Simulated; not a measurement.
`CC[O][InH2]`. Total charge 0; spin multiplicity 1. In takes the def2 core potential. Geometry: relaxed with PBE0-D4/def2-TZVP. It is one conformer, not always the lowest.

```xyz
11

C    -0.068   -1.311   -0.087
C    -1.055   -0.212   -0.419
O    -0.617    1.089   -0.154
In    1.122    1.772    0.519
H     0.195   -1.300    0.976
H    -0.496   -2.291   -0.315
H     0.855   -1.207   -0.665
H    -1.322   -0.283   -1.484
H    -1.984   -0.386    0.143
H     0.997    3.471    0.628
H     2.373    0.658    0.857
```

(1) What is the dipole moment at r2SCAN/def2-TZVPP? (Estimate.)

(2) And with PBE, B3LYP, ωB97M-V? (Estimate.)

(3) Give the Mulliken charges with r2SCAN, PBE, B3LYP in def2-TZVPP. (An estimate is asked.)

Answers

(1) The program gave: 1.37 D, with components (1.16, -0.64, 0.35) D in this frame, pointing from negative to positive charge.

(2) Computed: PBE 1.27 D, B3LYP 1.44 D, ωB97M-V 1.54 D.

(3) Computed: 
| atom | r2SCAN | PBE | B3LYP |
| --- | --- | --- | --- |
| C1 | -0.14 | -0.26 | -0.25 |
| C2 | 0.18 | 0.05 | 0.08 |
| O3 | -0.53 | -0.44 | -0.52 |
| In4 | 0.58 | 0.51 | 0.60 |
| H5 | 0.04 | 0.08 | 0.08 |
| H6 | 0.04 | 0.08 | 0.08 |
| H7 | 0.04 | 0.08 | 0.08 |
| H8 | 0.01 | 0.06 | 0.05 |
| H9 | 0.01 | 0.06 | 0.05 |
| H10 | -0.12 | -0.11 | -0.12 |
| H11 | -0.12 | -0.11 | -0.12 |

B3LYP here is the variant with VWN-RPA as its local correlation; programs differ in this.

Wall-clock times of runs on this molecule (11 atoms): PBE0-D4/def2-TZVPP single point, 4.4 s; B97M-V/def2-TZVPP single point, 12 s; wB97M-V/def2-TZVPP single point, 17 s; PBE0-D4/def2-TZVP relaxation, 29 s; PBE0-D4/def2-TZVP vibrational analysis, 5.3 min. They ran on 2 threads (processor not recorded). The program was a development build.
